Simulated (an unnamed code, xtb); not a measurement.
PBE against CCSD(T) for OH3, multiplicity 2. Each level is taken at its own relaxed geometries (xtb for GFN1-xTB; the unnamed code for the rest; where no basis is named, def2-TZVP; correlated levels with the program's default frozen cores; DFT functionals carry a dispersion term only where D3 is named).

The structure compared is the lowest at CCSD(T) among those that both levels reach and that pass the checks made (modes over 15 cm⁻¹, clear bonding, no singlet with degenerate open orbitals and, where defined, T1 under 0.022 for singlets or 0.03 for open shells and <S²> within 0.1 of the pure value). Its geometry at CCSD(T):

```xyz
4

O      0.0000     0.0000    -0.2840
H      0.9670     0.0000     0.0946
H     -0.4835     0.8375     0.0947
H     -0.4835    -0.8375     0.0947
```
Charge 0, spin multiplicity 2.

| quantity | GFN1-xTB | PBE | MP2/6-31G* | MP2 | CCSD(T) | PBE − CCSD(T) |
|---|---|---|---|---|---|---|
| mean O–H bond (Å) | 1.005 | 1.056 | 1.071 | 1.038 | 1.039 | +0.018 |
| highest mode (cm⁻¹) | 3040 | 2620 | 2678 | 2834 | 2800 | -180 |
| harmonic zero-point energy (kcal/mol) | 16.85 | 11.63 | 9.37 | 14.24 | 13.63 | -2.01 |

The ab initio and DFT runs are unrestricted. Only some starts were tried; other isomers or loose complexes may lie lower. Modes are matched by rank, not by symmetry. 

CCSD(T) is a level with limits of its own, so these are differences from it and not errors. Differences are taken before rounding.
Like structures have the same bonds, angles within 12° and torsions within 30°; open shells and d-metal species must also agree within 0.045 Å and 12 % in the top mode, and such a diatomic may not be both longer by over 0.015 Å and stiffer by over 3 % at one level, to screen out the grossest mismatches of electronic state.
GFN1-xTB: This xTB method has no spin polarisation; the multiplicity only sets the occupations.
Bonds are judged by distance (1.2 times the sum of covalent radii, 1.32 for bridging hydrogen, 1.5 where pieces are held stiffly; atoms across a flat four-ring of two O, N, S or halogen bridges, and doubly bridged s-block atoms, are not joined).
